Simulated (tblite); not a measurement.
Record of a relaxation.

C2H5O3SeSi (doublet state).
SMILES with atom numbers: `[O:1]=[C:2]([OH:3])[CH:4][Si@H:5]([OH:6])[SeH:7]` (hydrogens: H8 on O3; H9 on C4; H10 on Si5; H11 on O6; H12 on Se7)
Bond orders are those of one Lewis drawing.

Computed with GFN2-xTB (tblite), gas phase: L-BFGS steps from a force-field or distance-geometry start until the largest atomic force falls under 0.01 eV/Å. 11 of its 100 geometries are shown.

Step 0: E = -650.6654 eV, largest atomic force 2.914 eV/Å
```
atom  x, y, z in Å  |  force x, y, z in eV/Å
O1      1.246    0.537    1.599    0.902  -0.927  -2.611
C2      1.550    0.076    0.470    0.761   0.508   1.502
O3      2.872    0.133   -0.015   -0.898   0.278   0.709
C4      0.551   -0.573   -0.394    1.223   1.778   0.480
Si5    -1.153   -0.425    0.309   -0.614  -2.373   1.189
O6     -2.030   -1.844   -0.131    0.746   2.103  -1.104
Se7    -2.207    1.469   -0.392   -0.217   1.276   0.083
H8      3.611    0.575    0.525   -1.923  -0.712  -0.441
H9      0.680   -0.353   -1.442    0.355  -0.423  -0.210
H10    -1.062   -0.341    1.777   -0.431  -0.249  -0.525
H11    -2.186   -1.916   -1.109    0.136  -0.053   1.511
H12    -1.871    2.663    0.543   -0.040  -1.207  -0.582
```

Step 10: E = -651.6369 eV, largest atomic force 0.234 eV/Å
```
atom  x, y, z in Å  |  force x, y, z in eV/Å
O1      1.391    0.530    1.580   -0.188   0.056   0.045
C2      1.577    0.146    0.433    0.059  -0.027   0.026
O3      2.825    0.129   -0.079    0.015   0.128  -0.121
C4      0.544   -0.331   -0.424    0.151   0.082   0.044
Si5    -1.123   -0.438    0.384    0.131  -0.049  -0.073
O6     -2.012   -1.686   -0.130   -0.019  -0.012   0.086
Se7    -2.208    1.482   -0.440   -0.094   0.034  -0.142
H8      3.424    0.515    0.579    0.048  -0.104  -0.058
H9      0.797   -0.461   -1.470   -0.141  -0.040   0.182
H10    -1.214   -0.448    1.825   -0.087  -0.062  -0.069
H11    -2.188   -1.904   -1.042    0.001   0.051  -0.003
H12    -1.812    2.465    0.521    0.123  -0.058   0.083
```

Step 20: E = -651.6689 eV, largest atomic force 0.198 eV/Å
```
atom  x, y, z in Å  |  force x, y, z in eV/Å
O1      1.387    0.563    1.594   -0.017   0.003  -0.070
C2      1.577    0.191    0.444    0.057   0.004  -0.006
O3      2.813    0.194   -0.102    0.019  -0.019   0.003
C4      0.548   -0.311   -0.403   -0.024   0.037   0.063
Si5    -1.125   -0.438    0.379   -0.057  -0.069  -0.005
O6     -2.011   -1.693   -0.125    0.008   0.002  -0.037
Se7    -2.204    1.492   -0.468   -0.011  -0.136  -0.099
H8      3.465    0.477    0.557   -0.080   0.032  -0.039
H9      0.774   -0.496   -1.444    0.022   0.016   0.079
H10    -1.288   -0.479    1.812   -0.017   0.011  -0.026
H11    -2.204   -1.886   -1.040   -0.010   0.012   0.012
H12    -1.732    2.384    0.535    0.110   0.108   0.125
```

Step 30: E = -651.6853 eV, largest atomic force 0.111 eV/Å
```
atom  x, y, z in Å  |  force x, y, z in eV/Å
O1      1.417    0.653    1.600   -0.057  -0.013  -0.045
C2      1.567    0.231    0.463   -0.001  -0.008  -0.012
O3      2.784    0.210   -0.127    0.009   0.010   0.021
C4      0.529   -0.312   -0.346   -0.025  -0.048   0.021
Si5    -1.159   -0.493    0.381    0.003   0.011   0.045
O6     -2.019   -1.748   -0.165    0.015   0.103  -0.038
Se7    -2.136    1.491   -0.460   -0.026  -0.053  -0.045
H8      3.450    0.531    0.498    0.008   0.044  -0.010
H9      0.769   -0.517   -1.379    0.014  -0.021  -0.004
H10    -1.383   -0.502    1.806    0.008  -0.060   0.025
H11    -2.255   -1.871   -1.082   -0.006  -0.019   0.007
H12    -1.564    2.325    0.549    0.057   0.054   0.035
```

Step 40: E = -651.7132 eV, largest atomic force 0.269 eV/Å
```
atom  x, y, z in Å  |  force x, y, z in eV/Å
O1      1.346    0.877    1.547    0.019   0.034  -0.070
C2      1.521    0.305    0.482   -0.082  -0.086  -0.020
O3      2.723    0.295   -0.144   -0.172   0.000  -0.052
C4      0.517   -0.425   -0.220   -0.131  -0.055  -0.090
Si5    -1.207   -0.588    0.438    0.007  -0.098  -0.005
O6     -2.121   -1.724   -0.263    0.048   0.071   0.043
Se7    -1.940    1.512   -0.354   -0.141  -0.117  -0.081
H8      3.371    0.810    0.353    0.041   0.055   0.141
H9      0.754   -0.717   -1.235    0.078  -0.067   0.039
H10    -1.574   -0.773    1.828    0.109   0.071  -0.052
H11    -2.333   -1.793   -1.190    0.063   0.047  -0.010
H12    -1.056    2.221    0.497    0.163   0.147   0.156
```

Step 50: E = -651.7635 eV, largest atomic force 0.226 eV/Å
```
atom  x, y, z in Å  |  force x, y, z in eV/Å
O1      1.177    0.941    1.447    0.014   0.047  -0.072
C2      1.441    0.320    0.424   -0.078  -0.059   0.020
O3      2.660    0.392   -0.156   -0.099  -0.110   0.077
C4      0.512   -0.535   -0.236   -0.020   0.008  -0.114
Si5    -1.204   -0.631    0.458    0.052   0.022  -0.049
O6     -2.200   -1.669   -0.294    0.168   0.147  -0.037
Se7    -1.879    1.546   -0.202    0.055  -0.062   0.051
H8      3.253    0.925    0.393   -0.019   0.070  -0.005
H9      0.823   -0.956   -1.185   -0.047   0.010   0.099
H10    -1.485   -0.867    1.863    0.024   0.044  -0.132
H11    -2.279   -1.705   -1.247   -0.027  -0.013   0.121
H12    -0.819    2.238    0.475   -0.022  -0.104   0.041
```

Step 59: E = -651.7906 eV, largest atomic force 0.188 eV/Å
```
atom  x, y, z in Å  |  force x, y, z in eV/Å
O1      1.087    1.028    1.370    0.110   0.045  -0.103
C2      1.406    0.331    0.411   -0.010  -0.024  -0.038
O3      2.643    0.368   -0.124    0.063   0.105   0.143
C4      0.514   -0.567   -0.230   -0.029  -0.050  -0.110
Si5    -1.206   -0.616    0.438   -0.007  -0.089   0.067
O6     -2.177   -1.664   -0.319   -0.040   0.034  -0.009
Se7    -1.832    1.564   -0.142    0.015   0.063  -0.018
H8      3.199    0.995    0.365   -0.049  -0.050  -0.019
H9      0.843   -1.045   -1.141    0.022   0.011   0.053
H10    -1.467   -0.855    1.842   -0.011  -0.009  -0.034
H11    -2.302   -1.679   -1.265   -0.006   0.002   0.031
H12    -0.705    2.138    0.535   -0.057  -0.039   0.036
```

Step 69: E = -651.8048 eV, largest atomic force 0.081 eV/Å
```
atom  x, y, z in Å  |  force x, y, z in eV/Å
O1      1.070    1.121    1.271    0.007   0.055   0.046
C2      1.407    0.355    0.371    0.015   0.004  -0.020
O3      2.670    0.354   -0.100    0.010  -0.007   0.042
C4      0.523   -0.574   -0.240   -0.007  -0.009  -0.013
Si5    -1.200   -0.629    0.425    0.008   0.053  -0.006
O6     -2.208   -1.645   -0.322   -0.021  -0.062  -0.048
Se7    -1.810    1.569   -0.138    0.006  -0.002   0.010
H8      3.198    1.002    0.393   -0.039  -0.041  -0.048
H9      0.872   -1.096   -1.117    0.020  -0.015   0.006
H10    -1.476   -0.851    1.830    0.010  -0.032  -0.019
H11    -2.337   -1.674   -1.267    0.005   0.019   0.046
H12    -0.709    2.068    0.631   -0.014   0.036   0.004
```

Step 79: E = -651.8092 eV, largest atomic force 0.036 eV/Å
```
atom  x, y, z in Å  |  force x, y, z in eV/Å
O1      1.077    1.170    1.235    0.013   0.000  -0.034
C2      1.411    0.371    0.363   -0.008  -0.003   0.020
O3      2.682    0.322   -0.082   -0.011   0.003  -0.006
C4      0.525   -0.562   -0.240    0.009  -0.023   0.022
Si5    -1.203   -0.623    0.413    0.008   0.012  -0.002
O6     -2.196   -1.656   -0.333   -0.003  -0.003  -0.011
Se7    -1.831    1.573   -0.124   -0.014  -0.006   0.021
H8      3.216    0.980    0.388   -0.005  -0.012  -0.003
H9      0.891   -1.130   -1.081    0.020   0.023  -0.001
H10    -1.456   -0.885    1.815   -0.014   0.001  -0.002
H11    -2.362   -1.663   -1.272    0.012   0.022   0.014
H12    -0.754    2.103    0.658   -0.007  -0.014  -0.017
```

Step 89: E = -651.8118 eV, largest atomic force 0.052 eV/Å
```
atom  x, y, z in Å  |  force x, y, z in eV/Å
O1      1.085    1.230    1.188    0.016  -0.027  -0.042
C2      1.415    0.387    0.357   -0.017   0.007   0.028
O3      2.688    0.307   -0.080   -0.009   0.012   0.017
C4      0.531   -0.572   -0.211   -0.010   0.017   0.014
Si5    -1.207   -0.629    0.417    0.003  -0.004  -0.010
O6     -2.191   -1.651   -0.356   -0.004  -0.004  -0.042
Se7    -1.865    1.564   -0.076    0.016   0.000   0.007
H8      3.225    0.978    0.368    0.003  -0.006  -0.012
H9      0.914   -1.163   -1.028   -0.005   0.000  -0.002
H10    -1.475   -0.925    1.810    0.001   0.002   0.012
H11    -2.375   -1.616   -1.293    0.018   0.012   0.038
H12    -0.742    2.090    0.643   -0.014  -0.009  -0.006
```

Step 99: E = -651.8124 eV, largest atomic force 0.005 eV/Å
```
atom  x, y, z in Å  |  force x, y, z in eV/Å
O1      1.088    1.257    1.165    0.001  -0.001   0.000
C2      1.414    0.394    0.355   -0.001   0.001   0.002
O3      2.688    0.297   -0.076    0.002   0.000  -0.002
C4      0.529   -0.572   -0.197   -0.001   0.001   0.003
Si5    -1.211   -0.635    0.423   -0.002  -0.001  -0.002
O6     -2.183   -1.653   -0.370    0.002   0.001   0.001
Se7    -1.871    1.557   -0.064    0.001   0.004   0.003
H8      3.229    0.976    0.354    0.000   0.000  -0.002
H9      0.913   -1.175   -1.005    0.001  -0.004  -0.003
H10    -1.482   -0.940    1.814   -0.002   0.001  -0.001
H11    -2.370   -1.589   -1.303    0.003  -0.001   0.000
H12    -0.741    2.081    0.642   -0.003   0.000   0.000
```

Task: Summarise the path.

Result: The energy falls by 110.66 kJ/mol from step 0 to step 99; nine tenths of that is first reached at step 36. It falls at every step. The largest force goes from 2.914 to 0.005 eV/Å. Among the bonds Se7–H12 changes most, from 1.553 to 1.432 Å; the atoms move by 0.643 Å rms after alignment.

What follows is the cost of the whole relaxation. Hardware: one thread of an Arm Neoverse V2, shared host with 96 logical CPUs at a one-minute load of 55. Cost: 0.57 s wall.
